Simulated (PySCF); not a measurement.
**How the electrostatic solvation energy scales with the dielectric constant**

System: H2MgSSe (SMILES [SH][Mg][SeH]), singlet, geometry from GFN2-xTB (such geometries of metal compounds can be far from the true shape). Level: PBE0/6-31G (PySCF). Sums are taken with unrounded values, so a last digit can differ.

IEF-PCM at a fixed geometry gives E(solvent) - E(gas) = -21.64 kcal/mol in acetonitrile (ε = 35.688). Other solvents: methanol (ε = 32.613), dichloromethane (ε = 8.93), n-hexane (ε = 1.8819).

### Question
Estimate the other solvents by scaling with f(ε) = (ε - 1)/(2ε + 1) (Onsager, for a dipole).

### Answer
f = 0.4793 for acetonitrile; each estimate is -21.64 × f(ε)/0.4793.
| solvent | f(ε) | estimate (kcal/mol) | IEF-PCM run (kcal/mol) |
|---|---|---|---|
| methanol | 0.4774 | -21.55 | -21.53 |
| dichloromethane | 0.4205 | -18.98 | -18.28 |
| n-hexane | 0.1851 | -8.36 | -6.99 |
The scaling leaves out higher multipoles, the cavity's shape and the solute's polarisation. Cavity and dispersion terms are in neither column.
